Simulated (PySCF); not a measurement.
The aim was a calculation of H2Cl2NTi, charge +1, singlet, at a GFN2-xTB geometry (such geometries of metal compounds can be far from the true shape) (the multiplicity is a formal guess) with BHANDHLYP/6-31G (PySCF).

PySCF was given this input:
```python
from pyscf import gto, scf, dft

mol = gto.Mole()
mol.atom = '''
    Ti   -0.22476893    0.03578047    0.59646655
    Cl   -0.72232766   -1.47853089   -0.80169803
    Cl    0.20759172    1.70153614   -0.64203661
    N     1.39717027   -0.47082339    1.24008811
    H     2.19174945    0.15941754    1.41050290
    H     1.72348616   -1.44191339    1.33010498
'''
mol.basis = '6-31g'
mol.charge = 1
mol.verbose = 4
mol.build()

mf = dft.RKS(mol)
mf.xc = '0.5*HF + B88, LYP'
mf.kernel()
```

Output, abridged:

```
PySCF version 2.14.0

[INPUT] verbose = 4
[INPUT] num. atoms = 6
[INPUT] num. electrons = 64
[INPUT] charge = 1
[INPUT] spin (= nelec alpha-beta = 2S) = 0
[INPUT] symmetry False subgroup None
[INPUT] Mole.unit = angstrom
[INPUT] Symbol           X                Y                Z      unit          X                Y                Z       unit  Magmom
[...]
nuclear repulsion = 344.801258705881
number of shells = 34
number of NR pGTOs = 212
number of NR cGTOs = 66
basis = 6-31g
ecp = {}

******** <class 'pyscf.dft.rks.RKS'> ********
method = RKS
initial guess = minao
damping factor = 0
level_shift factor = 0
DIIS = <class 'pyscf.scf.diis.CDIIS'>
diis_start_cycle = 1
diis_space = 8
diis_damp = 0
SCF conv_tol = 1e-09
SCF conv_tol_grad = None
SCF max_cycles = 50
direct_scf = True
direct_scf_tol = 1e-13
XC library pyscf.dft.libxc version 7.1.2
    S. Lehtola, C. Steigemann, M. J. T. Oliveira, and M. A. L. Marques,  SoftwareX 7, 1–5 (2018)
XC functionals = 0.5*HF + B88, LYP
    A. D. Becke,  Phys. Rev. A 38, 3098 (1988)
    C. Lee, W. Yang, and R. G. Parr,  Phys. Rev. B 37, 785 (1988)
    B. Miehlich, A. Savin, H. Stoll, and H. Preuss,  Chem. Phys. Lett. 157, 200 (1989)
radial grids:
    Treutler-Ahlrichs [JCP 102, 346 (1995); DOI:10.1063/1.469408] (M4) radial grids

becke partition: Becke, JCP 88, 2547 (1988); DOI:10.1063/1.454033
pruning grids: <function nwchem_prune>
grids dens level: 3
symmetrized grids: False
atomic radii adjust function: <function treutler_atomic_radii_adjust>
small_rho_cutoff = 0
Set gradient conv threshold to 3.16228e-05
Initial guess from minao.
tot grids = 92184
init E= -1877.53605150731
[...]
cycle= 1 E= -1876.91552081243  delta_E= 0.621  |g|= 1.12  |ddm|= 3.27
[...]
cycle= 2 E= -1862.40115396191  delta_E= 14.5  |g|= 7.34  |ddm|=  4.9
[...]
cycle= 3 E= -1876.48706867667  delta_E= -14.1  |g|=  2.1  |ddm|= 3.48
[...]
cycle= 4 E= -1876.74451997997  delta_E= -0.257  |g|= 1.75  |ddm|= 0.681
[...]
cycle= 5 E= -1876.84467767607  delta_E= -0.1  |g|=  1.6  |ddm|= 0.16
[...]
cycle= 6 E= -1877.36281009589  delta_E= -0.518  |g|= 0.114  |ddm|=  0.9
[...]
cycle= 7 E= -1877.36553504547  delta_E= -0.00272  |g|= 0.0438  |ddm|= 0.0718
[...]
cycle= 8 E= -1877.36606310208  delta_E= -0.000528  |g|= 0.0145  |ddm|= 0.0476
[...]
cycle= 9 E= -1877.36612314228  delta_E= -6e-05  |g|= 0.00596  |ddm|= 0.0101
[...]
cycle= 10 E= -1877.36614291849  delta_E= -1.98e-05  |g|= 0.00309  |ddm|= 0.0123
[...]
cycle= 11 E= -1877.36614811798  delta_E= -5.2e-06  |g|= 0.000814  |ddm|= 0.00739
[...]
cycle= 12 E= -1877.36614853491  delta_E= -4.17e-07  |g|= 0.000249  |ddm|= 0.00214
[...]
cycle= 13 E= -1877.36614858779  delta_E= -5.29e-08  |g|= 6.99e-05  |ddm|= 0.000691
[...]
cycle= 14 E= -1877.36614859895  delta_E= -1.12e-08  |g|= 3.28e-05  |ddm|= 0.000366
[...]
cycle= 15 E= -1877.3661486008  delta_E= -1.86e-09  |g|= 1.42e-05  |ddm|= 0.000129
[...]
cycle= 16 E= -1877.36614860134  delta_E= -5.38e-10  |g|= 7.19e-06  |ddm|= 7.76e-05
[...]
Extra cycle  E= -1877.36614860139  delta_E= -4.87e-11  |g|= 8.7e-06  |ddm|= 1.88e-05
converged SCF energy = -1877.36614860139
```

Problem. What went wrong, and how is it mended?

Solution. The exchange weights add up to more than one. The run ends without an error, but with the wrong result: -1877.36615 Eh against -1825.43533 Eh for the correct input (-51.93 Eh). Signs: functional in use 0.5*HF + B88, LYP in place of bhandhlyp. Mend: '0.5*HF + 0.5*B88, LYP'.
```diff
 mf = dft.RKS(mol)
-mf.xc = '0.5*HF + B88, LYP'
+mf.xc = 'bhandhlyp'
 mf.kernel()
```
